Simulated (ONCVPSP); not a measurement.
Plane-wave convergence, ONCV potential for No (Z = 102)

```json
{
 "Element": "No (Z = 102)",
 "Generator": "ONCVPSP 4.0.1",
 "Type": "optimised norm-conserving Vanderbilt (ONCV)",
 "Functional": "PBE",
 "Relativity": "scalar-relativistic",
 "Frozen core": "[Xe] 4f14 5d10",
 "Valence charge": "24",
 "Reference configuration": "5f14 6s2 6p6 7s1 (charge +1)",
 "Partial waves": "6s+7s: rc 2.15 bohr, ncon 3, nbas 6, qcut 6.1 1/bohr, 2 projectors; 6p: rc 2.55 bohr, ncon 3, nbas 6, qcut 5.1 1/bohr, 2 projectors, debl 0.8 Ha; d scattering state at 0.09 Ha: rc 2.60 bohr, ncon 4, nbas 8, qcut 4.3 1/bohr, 3 projectors, debl 3.2 Ha; 5f: rc 1.40 bohr, ncon 4, nbas 8, qcut 10.7 1/bohr, 2 projectors, debl 1.6 Ha",
 "Local potential": "polynomial inside 1.20 bohr (lpopt 5, dvloc0 0 Ha)",
 "Core correction": "Teter function, fcfact 4.25, rcfact 1.15"
}
```

In the p channel the program set the typed energies aside and used -1.200, 0.250 Ha. In the d channel the program set the typed energies aside and used 0.050, 3.250, 6.450 Ha.

For each optimised wave give the share of its norm inside rc, the residual kinetic energy above qcut (Ha) and the cutoffs (Ha) for errors of 10, 1, 0.1 and 0.01 mHa per electron.

```csv
wave,norm inside rc,residual KE,10 mHa,1 mHa,0.1 mHa,0.01 mHa
6s,0.980,1.6e-06,8.1,11.9,14.5,16.6
7s,0.108,8.4e-07,4.3,11.2,14.2,16.4
6p,0.950,1.2e-07,5.6,7.4,8.9,10.3
p projector 2,0.086,6.1e-07,4.4,6.2,7.4,8.9
d projector 1,0.164,1.1e-05,4.3,6.3,7.9,9.7
d projector 2,0.168,2.3e-04,7.0,8.2,13.8,23.8
d projector 3,0.097,4.5e-02,10.0,13.3,27.2,53.2
5f,0.807,2.6e-04,46.6,53.3,90.3,144.8
f projector 2,0.083,1.5e-04,43.5,51.7,59.3,107.6
```

The occupied waves need 53 Ha and 90 Ha for 1 and 0.1 mHa. Note: ghosts flagged at negative energy: s at -63.9 eV; GHOST(+) flagged for p at 44.4 eV, d at 281.8 eV. A true bound ghost makes a file unfit for plane-wave use.

The ONCVPSP run behind this took 7.7 s on one thread (processor not recorded).
